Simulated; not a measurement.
**Reading a saddle point**

A first-order saddle point of CH8OSSi, closed shell, PBE0-D4/def2-TZVP, with one imaginary mode of 1007i cm⁻¹:

Si1  (0.312, 0.642, 0.119)
H2  (1.385, 0.269, -1.133)
O3  (-0.753, -0.126, -0.889)
C4  (-1.873, -0.865, -0.467)
H5  (0.250, 2.103, -0.068)
H6  (-0.125, 0.075, 1.422)
H7  (2.021, 0.488, -0.437)
S8  (2.567, 0.956, 1.120)
H9  (-2.791, -0.312, -0.685)
H10  (-1.843, -1.073, 0.610)
H11  (-1.901, -1.815, -1.006)
H12  (2.751, -0.342, 1.414)
(Å)

Program: an electronic-structure code. Basis: def2-TZVPP and def2-QZVPP. Cores are frozen in the correlated methods. Extrapolation: Hartree–Fock as exp(−7.88 √X), correlation as X^−2.97.

(1) Which contacts change along the imaginary mode, and what lies on either side? (Judge from chemistry; the calculation decides.)

(2) Which side is lower, and how far does the saddle lie above each? (An estimate is asked for; the value comes from the calculation.)

T1 diagnostic: at most 0.013.

Answers

(1) The calculation gives: The step is CH₆OSi ([CH3][O][SiH3]) + H₂S → CH₆OSSi ([CH3][O][SiH2][SH]) + H₂, with the molecules in contact on both sides. Shortening one way: Si1–S8, H2–H7; lengthening the same way: Si1–H2, H7–S8.
```csv
pair,one side (Å),saddle (Å),other side (Å)
Si1–S8,3.44,2.49,2.12
H2–H7,3.24,0.97,0.75
Si1–H2,1.49,1.69,4.43
H7–S8,1.34,1.72,3.83
```

(2) By the calculation: The side with Si1–S8, H2–H7 short is lower by 0.422 eV; the saddle lies 2.376 eV above it and 1.954 eV above the other (CCSD(T) at an estimated basis limit (MP2 extrapolated from triple and quadruple zeta, plus CCSD(T) − MP2 in triple zeta); electronic energies).

Labels in which every atom is bracketed show which atoms are joined, not bond orders.

For scale, one of the runs: CCSD(T)/def2-TZVPP, 258 basis functions (an equivalent command: `dft run in.yaml --threads 4`). Hardware: 4 CPU threads, shared host. Wall time 57 s; peak host memory 5.7 GiB.
